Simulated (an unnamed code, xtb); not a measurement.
Highest harmonic wavenumber: GFN2-xTB against PBE0 for 6 heavy main-group (beyond krypton) species (cm⁻¹; each level at its own relaxed geometries; xtb for GFN2-xTB; the unnamed code for the rest; where no basis is named, def2-TZVP with def2 ECPs; DFT functionals carry a dispersion term only where D3 is named).

| species | quantity | GFN2-xTB |
|---|---|---|
| SnI4, singlet | highest mode | 209 |
| [GaI2]+, singlet | highest mode | 353 |
| SnCl4, singlet | highest mode | 320 |
| [I3Si]+, singlet | highest mode | 538 |
| GaI3, singlet | highest mode | 312 |
| tellurium hexafluoride (SMILES F[Te](F)(F)(F)(F)F), singlet | highest mode | 478 |

### Question
In which direction, and by how much, should these GFN2-xTB values differ from PBE0?

### Answer
Over these rows GFN2-xTB lies above PBE0 in 2 and below it in 4. Mean signed difference -57.7 cm⁻¹ (median -24.4), mean absolute 76.6 cm⁻¹. Range: -271 (tellurium hexafluoride (SMILES F[Te](F)(F)(F)(F)F), singlet) to +33 ([I3Si]+, singlet); nearest: SnI4, singlet.

```json
[
 {"species": "tellurium hexafluoride (SMILES F[Te](F)(F)(F)(F)F), singlet", "quantity": "highest mode", "GFN2-xTB": "478", "PBE": "684", "PBE0": "749", "GFN2-xTB − PBE0": "-271"},
 {"species": "SnCl4, singlet", "quantity": "highest mode", "GFN2-xTB": "320", "PBE": "380", "PBE0": "404", "GFN2-xTB − PBE0": "-83"},
 {"species": "[GaI2]+, singlet", "quantity": "highest mode", "GFN2-xTB": "353", "PBE": "375", "PBE0": "390", "GFN2-xTB − PBE0": "-37"},
 {"species": "SnI4, singlet", "quantity": "highest mode", "GFN2-xTB": "209", "PBE": "206", "PBE0": "220", "GFN2-xTB − PBE0": "-11"},
 {"species": "GaI3, singlet", "quantity": "highest mode", "GFN2-xTB": "312", "PBE": "275", "PBE0": "289", "GFN2-xTB − PBE0": "+24"},
 {"species": "[I3Si]+, singlet", "quantity": "highest mode", "GFN2-xTB": "538", "PBE": "482", "PBE0": "505", "GFN2-xTB − PBE0": "+33"}
]
```

Modes are matched by rank, not by symmetry. PBE0 is itself an approximate functional, so these are differences between two approximations. How the rows were picked: each rests on the lowest structure that PBE0 found for a species, here main-group singlets alone with hydrogen on one element at most, and only if it has the bonds drawn (isomer and cluster sets apart). 19 such values of this class stand on points that pass the checks (modes over 15 cm⁻¹, clear bonding, no singlet with degenerate open orbitals and, where defined, T1 under 0.022 for singlets or 0.03 for open shells and <S²> within 0.1 of the pure value); species with a large T1 in CCSD(T) are not taken. For 16 of them GFN2-xTB reaches like points (same bonds, angles within 12°, torsions within 30°, angle sums at three-coordinate atoms within 8°) that pass too; the other 3 are left out, so the spread may be understated. These 6, one a species, are a random draw from those not tabulated elsewhere. Differences are taken before rounding.
